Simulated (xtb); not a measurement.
xtb was given this input:
```
$ xtb mol.xyz --gfn 2 --uhf 1 --json

# file mol.xyz
5

N     -1.58263000    -0.00053854     0.04940306
C     -0.36981097    -0.48496081     0.00133664
S      1.09135866     0.15905915    -0.03072676
H     -1.79109446     0.99541301     0.07687985
H     -2.37336827    -0.62682478     0.06090696
```

Task: Give the total energy at the level GFN2-xTB (xtb).

Result: -9.2426 Eh

Task: Estimate the partial charges in atom order that GFN2-xTB returns for this input.

Result: N1 -0.18, C2 0.03, S3 -0.22, H4 0.18, H5 0.19

Task: What dipole moment does GFN2-xTB give?

Result: 4.36 D
